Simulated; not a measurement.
Species: Bi49+. Configuration: [Ar] 3d10 4s2 4p4.

Calculated with a radial shooting solver on a logarithmic mesh with Libxc functionals: Dirac Kohn-Sham, PBE, spin-unpolarised, spherical densities, finite nucleus; open shells are shared between the two j in proportion to 2j + 1; Fermi nuclear charge, rms radius 5.5211 fm.

Energy parts (eV):
| part | energy |
|---|---|
| total | -539719.51 |
| kinetic | 637890.17 |
| electron-nucleus | -1273169.93 |
| Hartree | 103624.23 |
| exchange-correlation | -8063.98 |

Orbitals (lengths in bohr, moments of r in powers of bohr; r(90%) holds 90 % of the orbital's charge):
\begin{tabular}{lrrr}
orbital & occ. & eigenvalue (eV) & r(90%) \\ \hline
1s1/2 & 2 & -93039.86 & 0.0290 \\
2s1/2 & 2 & -18807.16 & 0.103 \\
2p1/2 & 2 & -18185.44 & 0.0901 \\
2p3/2 & 4 & -15860.51 & 0.102 \\
3s1/2 & 2 & -6377.873 & 0.248 \\
3p1/2 & 2 & -6102.763 & 0.239 \\
3p3/2 & 4 & -5563.030 & 0.260 \\
3d3/2 & 4 & -5122.071 & 0.233 \\
3d5/2 & 6 & -5006.130 & 0.239 \\
4s1/2 & 2 & -3043.260 & 0.477 \\
4p1/2 & 1.33333 & -2922.877 & 0.476 \\
4p3/2 & 2.66667 & -2743.181 & 0.505 \\
\end{tabular}

The highest occupied level is 4p3/2 at -2743.2 eV. The electron density at the nucleus is 2.974e+06 e/bohr^3. For comparison, the ionisation energy in NIST's Atomic Spectra Database is 2771 eV (theoretical). In exact Kohn-Sham theory the highest level is minus the ionisation energy, but local and semilocal functionals leave it too shallow, through self-interaction and a potential that decays too fast; potentials with the right tail come closer.

Beside tabulated values, note that spin-unpolarised runs miss the spin-polarisation part of the exchange energy of open shells.

The calculation behind this took 0.11 s of wall time on one thread (processor not recorded).
